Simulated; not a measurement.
Reactions of CH$_{6}$ClNSSi (`CN[SiH](S)Cl`).

Gas-phase electronic energies from the program, PBE0-D4/def2-TZVP geometries. CCSD(T)/CBS is the MP2 limit (def2-TZVPP, def2-QZVPP) plus CCSD(T) − MP2 in def2-TZVPP, frozen cores. This one scheme is used for every species. def2 core potentials past Kr. For Zr outer-core shells are correlated without core-valence functions, which leaves a few kJ/mol of doubt a bond. Each species was taken in one conformer, which may not be the lowest.

Question: Order these by ΔE at CCSD(T)/CBS, lowest first. (Estimate.)
A. `CN[SiH](S)Cl` + `[OH][Zr]([OH])([Cl])[c]1ccccc1` → `C[O][Zr]([OH])([Cl])[c]1ccccc1` + `N[SiH](S)Cl`
B. `CN[SiH](S)Cl` + HCl → `S[SiH](Cl)Cl` + CH₃NH₂
C. `CN[SiH](S)Cl` + `CN[Si](O)(F)Cl` → `CN[Si](F)(Cl)OC` + `N[SiH](S)Cl`

Answer: B (-22.7 kJ/mol), A (+6.7 kJ/mol), C (+18.0 kJ/mol).

Largest T1 diagnostic: 0.015, for `C[O][Zr]([OH])([Cl])[c]1ccccc1`.

Wall times of runs on species here (2 to 8 atoms): CCSD(T)/def2-QZVPP single point, 0.95 s; PBE0-D4/def2-TZVP vibrational analysis (4 runs), 1.5 s to 2 min each. They ran on 2 threads of Arm Neoverse V2 (where recorded). Some hosts were shared with other jobs. The program was a development build.
